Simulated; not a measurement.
A geometry optimisation was started from the structure below. Neopentasilane (intended: SMILES [SiH3][Si]([SiH3])([SiH3])[SiH3]), torsions set: Si1-Si2-Si3-H9 = 120 deg, Si1-Si2-Si4-H12 = 180 deg.

```xyz
17

Si    -0.3870    -0.8797    -2.1352
Si    -0.0036     0.0001     0.0026
Si    -0.0274     2.3417    -0.0885
Si    -1.6778    -0.7257     1.4672
Si     2.0897    -0.7358     0.7572
H     -1.6776    -0.4666    -2.6907
H     -0.3829    -2.3440    -2.1471
H      0.6259    -0.4549    -3.1040
H     -1.0677     2.9207     0.7648
H     -0.2759     2.8431    -1.4414
H      1.2388     2.9355     0.3455
H     -1.4928    -0.2072     2.8246
H     -3.0171    -0.3098     1.0478
H     -1.7184    -2.1851     1.5859
H      2.1765    -2.1954     0.8404
H      3.1803    -0.3073    -0.1211
H      2.4168    -0.2294     2.0923
```
Charge 0, spin multiplicity 1.

Calculation: PBE0/def2-TZVP, restricted.

After 7 energy evaluations the energy has fallen by 2.76 kcal/mol and the intended bonds are there. The end point (C3v, one SiH3 group eclipsed and three staggered): first-order saddle, 81i cm⁻¹. The set torsions now read 119, -179°. The lowest imaginary mode moves mainly H10, H11, H9. The symmetry of the start probably held the run here.
Pushed off the saddle, the structure relaxes by a further 0.71 kcal/mol and now the bonds are those of the previous point (now against before: another conformation, H–Si–Si–Si torsions 59° against 1/60°). The end point (Td): minimum. The set torsions now read 180, 179°.

Final geometry:
```xyz
17

Si    -0.2702    -0.8733    -2.1551
Si     0.0001    -0.0004     0.0005
Si    -0.0231     2.3389    -0.0966
Si    -1.7502    -0.7406     1.3679
Si     2.0434    -0.7253     0.8842
H     -1.5775    -0.4485    -2.7251
H     -0.2282    -2.3604    -2.1207
H      0.8170    -0.3881    -3.0480
H      0.1455     2.9152     1.2652
H     -1.3145     2.8192    -0.6589
H      1.0837     2.8317    -0.9609
H     -1.5793    -0.2214     2.7519
H     -3.0565    -0.2623     0.8394
H     -1.7742    -2.2277     1.4184
H      2.0657    -2.2100     0.9832
H      3.1676    -0.2909     0.0113
H      2.2502    -0.1557     2.2433
```

Bonds are judged by distance (1.2 times the sum of covalent radii, 1.32 for bridging hydrogen, 1.5 where pieces are held stiffly; atoms across a flat four-ring of two O, N, S or halogen bridges, and doubly bridged s-block atoms, are not joined).
